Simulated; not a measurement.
Isomers of CH5AlOSiTe, relaxed with PBE0-D4/def2-TZVP; electronic energies, one conformer each and not always the lowest. Functionals use def2-TZVPP; CBS adds triple-zeta CCSD(T) − MP2 to the MP2 limit of def2-TZVPP and def2-QZVPP.

Elements past krypton have def2 core potentials. Outer-core shells of Te are correlated without core-valence functions. Spin–orbit coupling is left out.

Problem. Order them by energy at frozen-core CCSD(T)/CBS, lowest first. (Best estimate.)
A. `[TeH]C1[O][AlH][SiH2]1`
B. `O[C]1([SiH3])[AlH][Te]1`
C. `C1[SiH2][O][AlH][Te]1`
D. `C[SiH]1[O][Al]1[TeH]`

Solution. C (0.0 kcal/mol), D (36.8 kcal/mol), A (96.9 kcal/mol), B (104.2 kcal/mol).

Problem. How do ωB97M-V, B3LYP-D4, PBE-D4, PBE0-D4 place them (kcal/mol, against `C1[SiH2][O][AlH][Te]1`)? (An estimate is asked.)

Solution. Computed: 
| isomer | ωB97M-V | B3LYP-D4 | PBE-D4 | PBE0-D4 |
| --- | --- | --- | --- | --- |
| `[TeH]C1[O][AlH][SiH2]1` | 95.5 | 93.4 | 86.7 | 92.2 |
| `O[C]1([SiH3])[AlH][Te]1` | 105.1 | 100.9 | 93.0 | 99.5 |
| `C[SiH]1[O][Al]1[TeH]` | 35.6 | 34.9 | 29.1 | 32.7 |

B3LYP here is the variant with VWN-RPA as its local correlation; programs differ in this.

Wall-clock times of runs on species here (10 atoms): PBE-D4/def2-TZVPP single point (4 runs), 3.5 to 3.9 s each; CCSD(T)/def2-TZVPP single point (4 runs), 5 to 5.4 min each. They ran on 4 threads of Arm Neoverse V1 or Arm Neoverse V2. The hosts were shared, and the program was a development build.
